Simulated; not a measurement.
The numbers below are computed, except where a source is named.
Problem. These are the eigenvalues of the occupied orbitals of an atom or ion with whole-number occupations (eV). Code: a radial shooting solver on a logarithmic mesh with Libxc functionals. Model: Dirac Kohn-Sham, PBE, spin-unpolarised, spherical densities, finite nucleus; Fermi nuclear charge, rms radius of each element as measured or else 0.836 A^(1/3) + 0.57 fm.

| orbital | eigenvalue |
|---|---|
| 1s1/2 | -161097.4 |
| 2s1/2 | -31758.75 |
| 2p1/2 | -30838.03 |
| 2p3/2 | -23266.85 |
| 3s1/2 | -8361.609 |
| 3p1/2 | -7922.984 |
| 3p3/2 | -6119.721 |
| 3d3/2 | -5432.062 |
| 3d5/2 | -5100.194 |
| 4s1/2 | -2309.226 |
| 4p1/2 | -2100.226 |
| 4p3/2 | -1600.022 |
| 4d3/2 | -1272.409 |
| 4d5/2 | -1186.484 |
| 4f5/2 | -755.1661 |
| 4f7/2 | -730.6203 |
| 5s1/2 | -570.4799 |
| 5p1/2 | -480.9528 |
| 5p3/2 | -345.2574 |
| 5d3/2 | -214.2296 |
| 5d5/2 | -194.2834 |
| 6s1/2 | -100.4049 |
| 6p1/2 | -70.9869 |
| 6p3/2 | -46.1500 |
| 5f5/2 | -44.9907 |
| 5f7/2 | -41.4113 |
| 7s1/2 | -14.4710 |
| 6d3/2 | -14.2083 |
| 6d5/2 | -12.4512 |

Which element is it, and in what charge state? The configuration may be excited. Open shells, if any, are shared by 2j + 1.

Solution. Z = 105, dubnium, charge +1: Db+ in [Rn] 5f12 6d4 7s2. The list shows which subshells hold electrons but not how many an open one holds; the 1s level, -5920.2 hartree, gives Z - s = 108.8 by -(Z - s)^2/2, which with screening and relativity narrows Z to a few neighbours, and the depths of the outer levels then fix element, charge and occupations together.

The run behind this took 0.19 s (wall time) on one thread (processor not recorded).
